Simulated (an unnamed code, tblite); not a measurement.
Forces on Ga(TeMe2)H3 (C₂H₉GaTe) at its PBE-D4/def2-SVP geometry. Charge 0, multiplicity 1.

In the def2 sets Te takes a core potential; there is no spin–orbit coupling. The xTB rows come from tblite.

GFN1-xTB (tblite), largest force 0.80 eV/Å:

```xyz
13
positions Å, forces eV/Å
Ga   -0.713    2.014    0.638    0.008   -0.179   -0.055
Te   -1.089   -0.688    0.045    0.520   -0.157   -0.134
C     0.610   -1.358    1.213    0.020    0.045    0.071
C     0.018   -0.585   -1.816   -0.002    0.073   -0.044
H     1.425   -0.623    1.076   -0.426   -0.608    0.132
H     0.910   -2.371    0.888   -0.168    0.745    0.227
H     0.290   -1.374    2.272    0.240   -0.021   -0.707
H     0.897    0.065   -1.652   -0.502   -0.505   -0.234
H     0.313   -1.602   -2.131   -0.166    0.748    0.222
H    -0.654   -0.129   -2.566    0.472   -0.332    0.472
H    -1.233    2.027    2.139    0.179    0.089   -0.464
H    -1.638    2.637   -0.494    0.311   -0.097    0.391
H     0.862    1.987    0.387   -0.486    0.198    0.124
```

GFN2-xTB (tblite), largest force 0.69 eV/Å:

```
Ga -0.039 -0.395 -0.098
Te 0.084 -0.060 -0.027
C 0.096 0.013 0.156
C 0.034 0.098 -0.151
H -0.383 -0.489 0.144
H -0.093 0.633 0.228
H 0.272 -0.018 -0.635
H -0.458 -0.391 -0.204
H -0.107 0.655 0.143
H 0.476 -0.291 0.405
H 0.182 0.128 -0.390
H 0.294 -0.036 0.338
H -0.359 0.154 0.091
```

PBE-D4/def2-TZVP (unnamed code), largest force 0.33 eV/Å:

```
Ga -0.022 0.006 0.006
Te 0.310 -0.032 -0.070
C 0.095 -0.029 0.096
C 0.052 0.024 -0.126
H -0.252 -0.208 0.023
H -0.102 0.302 0.082
H 0.079 0.004 -0.309
H -0.263 -0.192 -0.025
H -0.094 0.296 0.111
H 0.184 -0.135 0.223
H 0.020 -0.004 -0.038
H 0.029 -0.019 0.026
H -0.037 -0.012 0.001
```

Wall time with 13 atoms in the input: PBE-D4/def2-TZVP single point in the unnamed code, 4 s on 2 threads, on AMD EPYC 7R13. Time covers all that its run computed. The hosts were shared with other jobs. The unnamed code was a development build.
